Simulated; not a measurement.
**Nudged elastic band run: ClFGeH2**

Input:

```yaml
crystal:
  periodic: [false, false, false]
  atoms:
    - { symbol: Ge, position_ang: [0.181396, 0.020982, 0.228129] }
    - { symbol: H, position_ang: [0.208053, -0.067522, 1.754829] }
    - { symbol: F, position_ang: [1.8356, -0.019823, -0.311708] }
    - { symbol: H, position_ang: [-0.460916, 1.260182, -0.397838] }
    - { symbol: Cl, position_ang: [-0.763732, -1.740518, -0.565413] }
basis:
  gaussian: { orbitals: def2-TZVP }
hamiltonian:
  xc: b3lyp
  dispersion: d4
neb:
  order_check: false
  images: 5
  f_tol: 0.03
  max_iterations: 60
  spring: { min: 2.0, max: 10.0 }
  final_atoms:
    - { symbol: Ge, position_ang: [-0.79059551, 0.61464162, 0.53864657] }
    - { symbol: H, position_ang: [1.31386313, -0.81003704, 0.43850802] }
    - { symbol: F, position_ang: [1.54522459, 0.03464676, 0.7945756] }
    - { symbol: H, position_ang: [-0.35556954, 1.17172618, -0.89808065] }
    - { symbol: Cl, position_ang: [-0.71252167, -1.55767651, -0.16565055] }
  initial_path:
    images:
      - { positions_ang: [[0.181396, 0.020982, 0.228129], [0.208053, -0.067522, 1.754829], [1.8356, -0.019823, -0.311708], [-0.460916, 1.260182, -0.397838], [-0.763732, -1.740518, -0.565413]] }
      - { positions_ang: [[0.12080693, 0.01396875, 0.15224639], [0.46143306, -0.04479182, 1.65587074], [1.82786337, -0.01320891, -0.04148644], [-0.55115234, 1.26163162, -0.43671218], [-0.85855001, -1.76429862, -0.62191951]] }
      - { positions_ang: [[0.06021785, 0.00695549, 0.07636379], [0.71481312, -0.02206165, 1.55691247], [1.82012674, -0.00659483, 0.22873513], [-0.64138869, 1.26308123, -0.47558636], [-0.95336802, -1.78807925, -0.67842602]] }
      - { positions_ang: [[-0.00037122, -5.776e-05, 0.00048118], [0.96819318, 0.00066853, 1.45795421], [1.81239012, 1.926e-05, 0.49895669], [-0.73162503, 1.26453085, -0.51446055], [-1.04818604, -1.81185987, -0.73493254]] }
      - { positions_ang: [[-0.26377932, 0.20484203, 0.17986964], [1.08341649, -0.26956666, 1.11813882], [1.72333494, 0.01156176, 0.59749633], [-0.6062732, 1.23359596, -0.64233391], [-0.93629791, -1.72713209, -0.54517187]] }
      - { positions_ang: [[-0.52718742, 0.40974182, 0.35925811], [1.19863981, -0.53980185, 0.77832342], [1.63427977, 0.02310426, 0.69603596], [-0.48092137, 1.20266107, -0.77020728], [-0.82440979, -1.6424043, -0.35541121]] }
      - { positions_ang: [[-0.79059551, 0.61464162, 0.53864657], [1.31386313, -0.81003704, 0.43850802], [1.54522459, 0.03464676, 0.7945756], [-0.35556954, 1.17172618, -0.89808065], [-0.71252167, -1.55767651, -0.16565055]] }
```

Command:

```bash
$ dft run input.yaml --threads 4 --pin off --max-ram 5120MiB --backend cpu --events-out ev --progress --plain --runs-dir out
```

Output, in part (warnings, iteration lines, the closing report on the highest movable image, with atoms numbered from 0):

```
NEB end point (image 0): max|allowed force component| = 1.345e-2 eV/Å (the criterion of neb.relax_end_points is 1.000e-2)
NEB end point (image 6): max|allowed force component| = 1.724e-2 eV/Å (the criterion of neb.relax_end_points is 1.000e-2)
NEB iter   1: max|band force component| = 2.144e1 eV/Å  barrier→ = 4.8705 eV  barrier← = 3.5556 eV  Δτ_max = 0.1982 Å  (184 SCF iters)
NEB iter   2: max|band force component| = 2.431e0 eV/Å  barrier→ = 2.8736 eV  barrier← = 1.5587 eV  Δτ_max = 0.1936 Å  (171 SCF iters)
NEB iter   3: max|band force component| = 1.206e0 eV/Å  barrier→ = 2.6000 eV  barrier← = 1.2852 eV  Δτ_max = 0.1761 Å  (165 SCF iters)
NEB iter   4: max|band force component| = 9.717e-1 eV/Å  barrier→ = 2.4964 eV  barrier← = 1.1815 eV  Δτ_max = 0.1570 Å  (161 SCF iters)
NEB iter   5: max|band force component| = 6.789e-1 eV/Å  barrier→ = 2.4736 eV  barrier← = 1.1587 eV  Δτ_max = 0.1245 Å  (150 SCF iters)
NEB iter   6: max|band force component| = 7.837e-1 eV/Å  barrier→ = 2.4765 eV  barrier← = 1.1617 eV  CI = image 2  Δτ_max = 0.1160 Å  (147 SCF iters)
NEB iter   7: max|band force component| = 1.253e0 eV/Å  barrier→ = 2.5534 eV  barrier← = 1.2386 eV  CI = image 2  Δτ_max = 0.0552 Å  (157 SCF iters)
NEB iter   8: max|band force component| = 3.049e-1 eV/Å  barrier→ = 2.5443 eV  barrier← = 1.2295 eV  CI = image 2  Δτ_max = 0.0365 Å  (151 SCF iters)
NEB iter   9: max|band force component| = 4.317e-2 eV/Å  barrier→ = 2.5419 eV  barrier← = 1.2270 eV  CI = image 2  Δτ_max = 0.0263 Å  (150 SCF iters)
NEB iter  10: max|band force component| = 2.520e-2 eV/Å  barrier→ = 2.5418 eV  barrier← = 1.2269 eV  CI = image 2  Δτ_max = 0.0000 Å  (282 SCF iters)
Total energy: -71793.35902275 eV, -2638.3572807994 hartree
Atom 0 at    -0.268558     0.047233     0.352677 Å, force    -0.005329    -0.002578    -0.003719 eV/Å
Atom 1 at     0.996178    -0.059986     1.389351 Å, force     0.013227     0.001905    -0.000182 eV/Å
Atom 2 at     1.773674    -0.015661     0.349127 Å, force    -0.013587     0.003947     0.003883 eV/Å
Atom 3 at    -0.593840     1.194025    -0.643408 Å, force     0.007719    -0.002234     0.001919 eV/Å
Atom 4 at    -0.907053    -1.712309    -0.739748 Å, force    -0.002030    -0.001039    -0.001901 eV/Å
Dipole moment:    -0.295552     0.297924     0.238029 e Å
```

The run converged. Neighbouring images differ by up to 1.7 eV, so the band resolves the path poorly. Another band between the same ends (5 images) ends at a top of the same energy, where a vibrational analysis finds 1 clearly imaginary mode. The orbitals stay closed-shell, which can raise the energy where a bond breaks towards radicals; this wasn't checked here.

Final band (atoms are numbered from 1 in the order of the input):

```json
{"image": "0", "path coordinate (Å)": "0.00", "energy (eV)": "0.00", "Ge1–H2 (Å)": "1.53", "Ge1–F3 (Å)": "1.74", "H2–F3 (Å)": "2.63"}
{"image": "1", "path coordinate (Å)": "0.89", "energy (eV)": "1.67", "Ge1–H2 (Å)": "1.53", "Ge1–F3 (Å)": "1.86", "H2–F3 (Å)": "1.70"}
{"image": "2", "path coordinate (Å)": "1.27", "energy (eV)": "2.54", "Ge1–H2 (Å)": "1.64", "Ge1–F3 (Å)": "2.04", "H2–F3 (Å)": "1.30"}
{"image": "3", "path coordinate (Å)": "1.55", "energy (eV)": "2.05", "Ge1–H2 (Å)": "1.85", "Ge1–F3 (Å)": "2.20", "H2–F3 (Å)": "1.03"}
{"image": "4", "path coordinate (Å)": "1.97", "energy (eV)": "1.59", "Ge1–H2 (Å)": "2.36", "Ge1–F3 (Å)": "2.45", "H2–F3 (Å)": "0.94"}
{"image": "5", "path coordinate (Å)": "2.73", "energy (eV)": "1.44", "Ge1–H2 (Å)": "2.92", "Ge1–F3 (Å)": "2.51", "H2–F3 (Å)": "0.93"}
{"image": "6", "path coordinate (Å)": "3.73", "energy (eV)": "1.31", "Ge1–H2 (Å)": "2.54", "Ge1–F3 (Å)": "2.42", "H2–F3 (Å)": "0.95"}
```

Time of the run: 58 s on 4 threads of Arm Neoverse V2, with other jobs on the host, peak memory 0.27 GiB.
